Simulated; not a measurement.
K I, configuration [Ar] 4s1 (the NIST ground configuration).

Method: Dirac Kohn-Sham, BLYP, spin-unpolarised, spherical densities, point nucleus; speed of light set to 274.072 atomic units (2 times the physical value, a model run); computed with a radial shooting solver on a logarithmic mesh with Libxc functionals.

Energy parts (hartree):
| part | energy |
|---|---|
| total | -600.51877 |
| kinetic | 601.10660 |
| electron-nucleus | -1426.04375 |
| Hartree | 257.88360 |
| exchange-correlation | -33.46522 |

Orbitals (lengths in bohr, moments of r in powers of bohr; <r^-3> diverges for s and p1/2; r(90%) holds 90 % of the orbital's charge):
orbital,occ.,eigenvalue (hartree),<r^-3>,<r>,r(90%),<r^4>,small-component weight
1s1/2,2,-129.0184,-,0.08142,0.145,0.0002039,1.15e-03
2s1/2,2,-12.90060,-,0.3897,0.607,0.05773,1.88e-04
2p1/2,2,-10.30790,-,0.3508,0.580,0.04889,1.83e-04
2p3/2,4,-10.28149,152.4,0.3514,0.581,0.04918,1.82e-04
3s1/2,2,-1.27978,-,1.273,1.92,5.908,3.40e-05
3p1/2,2,-0.68507,-,1.437,2.25,11.31,2.71e-05
3p3/2,4,-0.68262,14.27,1.439,2.25,11.38,2.70e-05
4s1/2,1,-0.08224,-,4.939,7.55,1384,2.59e-06
4p1/2,0,-0.02559,-,7.393,11.6,7802,1.17e-06
4p3/2,0,-0.02553,0.4005,7.402,11.6,7841,1.17e-06

The highest occupied level is 4s1/2 at -2.238 eV. The density falls to 0.001 e/bohr^3 at r = 4.40 bohr.

Time and hardware: the run behind this took 0.13 s of wall time on one thread (processor not recorded).
